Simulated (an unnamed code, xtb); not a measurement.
## Ranking isomers of C5H10BP

9 gas-phase structures of C5H10BP, from a drawn sample of its isomers (lower ones may exist). Each was relaxed with GFN2-xTB; where two conformers were screened, the lower at r2SCAN-D4/def2-SVP is listed:

A. `C=C[C@@H]1C[C@H]1BP`, a singlet
B. `CCCC#CBP`, a singlet
C. `C#CCB(P)CC`, a singlet
D. `[BH3-][P+]1(CC#C)CC1`, a singlet
E. `C=C/C=C(/C)BP`, a singlet
F. `PBC12CC(C1)C2`, a singlet
G. `CC#CCB(C)P`, a singlet
H. `C=CC(BP)C=C`, a singlet
I. `CC#CB(P)CC`, a singlet

Problem. Which do you expect lowest at r2SCAN-D4/def2-SVP, and how would the others follow?

Solution. Calculated order at r2SCAN-D4/def2-SVP: I (0.0), E (2.5), G (7.4), A (9.4), B (9.5), H (16.1), C (16.2), F (31.5), D (42.3) kcal/mol. Less than 1 kcal/mol parts A and B; H and C, so the order within those pairs means little.

Energies above the lowest of each column, in kcal/mol; the last columns are at B3LYP-D3(BJ)/def2-SVP geometries and were run for some of them only (a dash: not run or not comparable):

| structure | GFN2-xTB | HF/STO-3G | r2SCAN-D4/def2-SVP | B3LYP-D3(BJ)/def2-SVP | CCSD(T)/def2-SVP + ΔMP2/def2-TZVPP |
| --- | --- | --- | --- | --- | --- |
| I | 4.3 | 0.0 | 0.0 | 0.0 | 0.0 |
| E | 1.6 | 22.4 | 2.5 | 0.5 | 1.9 |
| G | 9.3 | 8.1 | 7.4 | 7.5 | 7.0 |
| A | 0.1 | 19.3 | 9.4 | 11.5 | 10.6 |
| B | 0.0 | 6.6 | 9.5 | 8.8 | 8.7 |
| H | 12.0 | 35.0 | 16.1 | 14.1 | – |
| C | 17.4 | 17.3 | 16.2 | – | – |
| F | 7.4 | 15.6 | 31.5 | – | – |
| D | 21.6 | 51.8 | 42.3 | – | – |

CCSD(T)/def2-SVP + ΔMP2/def2-TZVPP puts I lowest of those it was run on; GFN2-xTB picks B. CCSD(T)/def2-SVP + ΔMP2/def2-TZVPP orders those it was run on as I (0.0), E (1.9), G (7.0), B (8.7), A (10.6) kcal/mol. Flexible structures stand in one conformer each, not always the lowest. I keeps a small imaginary mode. G keeps a small imaginary mode. Frequencies (GFN2-xTB) were run for A, B, E, G, I alone. ΔMP2 is the change of the MP2 energy from the smaller to the larger basis.

Over these structures GFN2-xTB departs from r2SCAN-D4/def2-SVP by 8.1 kcal/mol on average once a common shift is removed. The r2SCAN-D4/def2-SVP energy: about 2 s on a shared host (unnamed code).

Hardware for the timed runs behind this: 4 threads of Arm Neoverse V1. The machines were shared, and the unnamed code was a development build.
